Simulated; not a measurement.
Isolated molecules relaxed with PBE0-D4/def2-TZVP; ΔE leaves out vibrations. CCSD(T)/CBS adds triple-zeta CCSD(T) − MP2 to the extrapolated MP2 energy (def2 sets, frozen cores). DFT in def2-TZVPP. def2 core potentials past Kr. For Ge, Te outer-core shells are correlated without core-valence functions, which leaves a few kJ/mol of doubt a bond. Scalar relativity is left out up to krypton. Each species was taken in one conformer, which may not be the lowest. Close contacts that the SMILES don't draw, and that count in the energies: Al···Te 2.86 Å in `O=C[Te][SiH2][AlH2]`.

Consider the cleavage of the Si–Ge bond: `[AlH2][SiH2][GeH3]` + `O=C[TeH]` → `O=C[Te][SiH2][AlH2]` + GeH₄.

`[AlH2][SiH2][GeH3]`:

Z-matrix (Å, degrees):
```
Si
Ge 1 2.388
Al 1 2.445 2 109.6
H 1 1.492 2 107.0 3 -122.4
H 1 1.492 2 107.0 3 122.4
H 2 1.540 1 110.4 3 59.7
H 2 1.538 1 111.7 3 -179.8
H 2 1.540 1 110.4 3 -59.2
H 3 1.588 1 120.3 2 88.7
H 3 1.588 1 120.2 2 -88.4
```

`O=C[TeH]`:

```xyz
5

O     0.054    1.142    1.470
C    -0.005    0.604    0.412
Te    0.122   -1.521    0.153
H    -0.132    1.146   -0.545
H    -0.039   -1.371   -1.490
```

`O=C[Te][SiH2][AlH2]`:

```xyz
10

O     2.344   -1.628    1.420
C     1.649   -0.911    0.788
Te    0.013    0.236    1.677
Si   -0.433    1.527   -0.550
Al   -1.519   -0.616   -0.586
H     1.743   -0.750   -0.303
H    -1.053    2.783   -0.050
H     0.939    1.838   -1.043
H    -0.642   -1.793   -1.187
H    -3.042   -0.687   -0.166
```

GeH₄:

```xyz
5

Ge    0.000    0.000    0.000
H     0.717    1.355    0.056
H    -1.221    0.028    0.928
H     0.962   -1.106    0.453
H    -0.457   -0.277   -1.438
```

**Question.** Is it downhill or uphill in electronic energy at CCSD(T)/CBS, and by how much? (Estimate.)

**Answer.** Computed: Downhill: ΔE = -15.5 kcal/mol.

**Question.** What do these levels give: BLYP-D4, r2SCANh-D4, r2SCAN0-D4, BHLYP-D4, ωB97M-V, B2PLYP, revPBE, r2SCAN0, CCSD(T)/def2-SVP, CCSD/def2-TZVPP, MP2/def2-QZVPP, HF/CBS(def2)? (An estimate is asked.)

**Answer.** The program gave: BLYP-D4 -13.0, r2SCANh-D4 -15.2, r2SCAN0-D4 -15.2, BHLYP-D4 -13.0, ωB97M-V -14.9, B2PLYP -12.7, revPBE -12.2, r2SCAN0 -14.7, CCSD(T)/def2-SVP -13.9, CCSD/def2-TZVPP -12.0, MP2/def2-QZVPP -17.8, HF/CBS(def2) -7.9 kcal/mol.

Largest T1 diagnostic among the species: 0.016.

The D4 term adds −2.5 kcal/mol with B3LYP and −1.3 kcal/mol with PBE0; it sums over pairs of atoms, weighted by their polarisabilities, and B3LYP, whose exchange is more repulsive, gets the larger term. At CCSD(T), def2-SVP lies +1.7 kcal/mol from the extrapolated value and def2-TZVPP +1.8 kcal/mol.

B3LYP here is the variant with VWN-RPA as its local correlation; programs differ in this.

Wall-clock times of runs on species here (5 to 10 atoms): BLYP-D4/def2-TZVPP single point (4 runs), 0.6 to 2.9 s each on 2 to 4 threads; BHLYP-D4/def2-TZVPP single point (4 runs), 0.75 to 4.6 s each on 2 to 4 threads; r2SCAN0-D4/def2-TZVPP single point (4 runs), 1.4 to 7.5 s each on 2 to 4 threads; wB97M-V/def2-TZVPP single point (4 runs), 2.8 to 17 s each on 2 to 4 threads; CCSD(T)/def2-QZVPP single point, 33 s on 2 threads; PBE0-D4/def2-TZVP vibrational analysis (4 runs), 17 s to 3.6 min each on 2 to 4 threads. They ran on Arm Neoverse V1 or Arm Neoverse V2 (where recorded). Some hosts were shared with other jobs. The program was a development build.
